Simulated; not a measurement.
The numbers below are computed, except where a source is named.
Cm, 96 electrons, occupied as [Hg] 5f8 6p5 6d1 7s2 (not the ground configuration). Code: a radial shooting solver on a logarithmic mesh with Libxc functionals. Model: Dirac Kohn-Sham, PBE, spin-unpolarised, spherical densities, point nucleus; open shells are shared between the two j in proportion to 2j + 1.

Spin-orbit splittings of the eigenvalues, e(l+1/2) - e(l-1/2), with zeta = 2 splitting/(2l+1) and mean radii in bohr:

| shell | occ. | splitting (eV) | zeta (eV) | <r> j=l-1/2 | <r> j=l+1/2 |
|---|---|---|---|---|---|
| 2p | 6 | 4745 | 3163 | 0.04253 | 0.05333 |
| 3p | 6 | 1106 | 737.1 | 0.1292 | 0.1486 |
| 3d | 10 | 218.5 | 87.38 | 0.1278 | 0.1334 |
| 4p | 6 | 294.4 | 196.3 | 0.2961 | 0.3337 |
| 4d | 10 | 53.27 | 21.31 | 0.3287 | 0.3397 |
| 4f | 14 | 14.38 | 4.109 | 0.3250 | 0.3304 |
| 5p | 6 | 73.18 | 48.79 | 0.6355 | 0.7155 |
| 5d | 10 | ? | ? | 0.7912 | 0.8191 |
| 5f | 8 | 1.339 | 0.3827 | 1.243 | 1.290 |
| 6p | 5 | 11.64 | 7.758 | 1.511 | 1.771 |
| 6d | 1 | 0.5513 | 0.2205 | 3.075 | 3.357 |
| 7p | 0 | 0.6585 | 0.4390 | 5.176 | 6.283 |

Estimate the 5d splitting.

Answer. 10.88 eV (zeta = 4.353 eV).

Run time: the run behind this took 0.28 s on one thread (processor not recorded).
